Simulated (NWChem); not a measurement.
|  | SMILES | formula | geometry optimised at |
|---|---|---|---|
| A | [GeH3][Se]F | GeH3SeF | PBE0/def2-SVP |
| B | [Cl][GeH] | GeHCl, singlet | PBE0-D3(BJ)/def2-TZVP |
| C | [Mg]([SeH])[Br] | MgHSeBr | PBE-D3(BJ)/def2-SVP |
| D | [HfH3][Br] | HfH3Br | PBE-D3(BJ)/def2-SVP |

Q: Rank by dipole moment, lowest first, as NWChem gives it at MPW1K/def2-TZVP; def2 core potentials past Kr. Flexible species stand in one conformer each, which need not be the lowest.

A: D (0.56 D), C (0.85 D), B (1.88 D), A (2.45 D)
